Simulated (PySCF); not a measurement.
**Spinor energies of Lr⁹¹⁺ (lawrencium, charge +91)**

Start: [Ne] 3s2. Calculated with PySCF 2.14 in an even-tempered Gaussian basis (17 s from 43 bohr⁻², ratio 2.4; 15 p from 55 bohr⁻², ratio 2.4; 4 d from 180 bohr⁻², ratio 2.6; 4 f from 260 bohr⁻², ratio 2.6): generalised Hartree-Fock with the X2C-1e Hamiltonian and a Gaussian nucleus; one run each with spin-orbit coupling (SO) switched off, then screened by Boettger's factors.

```csv
spinor shell,electrons,"ε, spin-free (eV)","ε, screened SO (eV)",weight of nominal j (screened SO),"rms radius, screened SO (bohr)"
1s1/2,2,-164039.3,-163915.1,1.000,0.0127
2s1/2,2,-39777.5,-39745.7,1.000,0.0510
2p1/2,2,-33571.9,-38879.5,1.000,0.0421
2p3/2,4,-33571.9,-31891.9,1.000,0.0528
3s1/2,2,-16066.2,-16060.4,1.000,0.124
```

```tsv
quantity	spin-free	screened SO
E (hartree)	-24847.40554	-24994.89896
M_J	0	0
⟨J²⟩	0.000	0.000
⟨L²⟩	0.000	0.173
⟨S²⟩	0.000	0.173
```

Breit and QED terms are absent; they matter most for the inner s and p1/2 levels.

Densities and radii are taken from the X2C orbitals without a picture-change correction, which distorts them close to the nucleus.

Without spin-orbit coupling the j labels of p, d and f shells carry no meaning; the spin-free column gives the mean over the occupied spinors of each nl shell.
